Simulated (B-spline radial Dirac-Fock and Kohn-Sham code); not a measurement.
# What relativity does to the binding energies of Po¹⁰⁺

System: Po¹⁰⁺, 1s2 2s2 2p6 3s2 3p6 3d10 4s2 4p6 4d10 4f14 5s2 5p6 5d6.

Both columns are ΔSCF binding energies of the configuration average from a radial finite-basis atomic code: non-relativistic Hartree-Fock with a point nucleus, and Dirac-Fock with a finite nucleus and the Coulomb interaction alone, averaged over the two j levels with weights 2j+1.

| shell | Hartree-Fock (eV) | Dirac-Fock (eV) | shift (eV) | shift (%) |
| --- | --- | --- | --- | --- |
| 1s | 83783.6 | 93810.0 | +10026.41 | +11.97 |
| 2s | 14463.5 | 17183.0 | +2719.48 | +18.80 |
| 2p | 13924.5 | 14849.2 | +924.67 | +6.64 |
| 3s | 3663.9 | 4352.3 | +688.40 | +18.79 |
| 3p | 3406.4 | 3668.5 | +262.10 | +7.69 |
| 3d | 2930.7 | 2907.4 | -23.33 | -0.80 |
| 4s | 993.5 | 1172.6 | +179.13 | +18.03 |
| 4p | 878.1 | 942.7 | +64.67 | +7.36 |
| 4d | 665.5 | 657.8 | -7.68 | -1.15 |
| 4f | 374.8 | 353.0 | -21.72 | -5.80 |
| 5s | 308.9 | 348.8 | +39.84 | +12.90 |
| 5p | 264.2 | 276.7 | +12.47 | +4.72 |
| 5d | 191.5 | 188.9 | -2.56 | -1.34 |

Relativity binds 1s, 2s, 2p, 3s, 3p, 4s, 4p, 5s, 5p more strongly, among those listed most of all 2s in relative terms, and 3d, 4d, 4f, 5d more weakly, because the contracted s and p shells screen the nucleus better.

Values without a named source are computed, but for edge energies of neutral atoms, which are taken from tables.
